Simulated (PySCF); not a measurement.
**A small calculation by hand: chemical shift, span and skew from a shielding tensor**

B(F)2(OH)(HOMe) (CH₅BF₂O₂), SMILES CO.OB(F)F (of its parts, which are bonded in the computed structure), neutral, multiplicity 1. Atoms are numbered in the order given.

```xyz
11

B      0.1528     0.3073     0.6341
F     -0.1362     1.4923     0.0278
F      1.4441     0.1476     1.0525
O     -0.8845    -0.2996     1.3165
H     -0.5462    -1.0210     1.8732
C     -0.8419    -0.7051    -1.7723
O      0.3122    -0.7663    -0.9212
H     -1.0122     0.3219    -2.1547
H     -1.6971    -0.9930    -1.1342
H     -0.7429    -1.4236    -2.6110
H      1.0940    -0.4218    -1.3958
```
Charge 0, spin multiplicity 1.

Geometry optimised at PBE-D3(BJ)/def2-SVP. The structure was generated by enumeration; whether it is a known compound was not checked. One conformer was computed; it need not be the lowest.

GIAO shieldings from PBE/pcSseg-1 (PySCF), non-relativistic, no solvent. The symmetric part of the tensor of F2 has the principal values 244.6, 351.0, 370.8 ppm. The same nucleus in CFCl3 has σ = 133.6 ppm at this level (PySCF, at its B3LYP-D3(BJ)/def2-TZVP geometry).

Question: Work out the isotropic shielding, the ¹⁹F shift against CFCl3, the span and the skew.

Answer: 
σ(iso) = (σ11 + σ22 + σ33)/3 = 322.1 ppm. δ = σ(ref) − σ(iso) = 133.6 − (322.1) = -188.5 ppm.
Span Ω = σ33 − σ11 = 126.2 ppm. Skew κ = 3(σ(iso) − σ22)/Ω = -0.69. Tumbling in solution averages the tensor to δ; in a static solid the shielding alone would spread this spin-1/2 line over Ω.
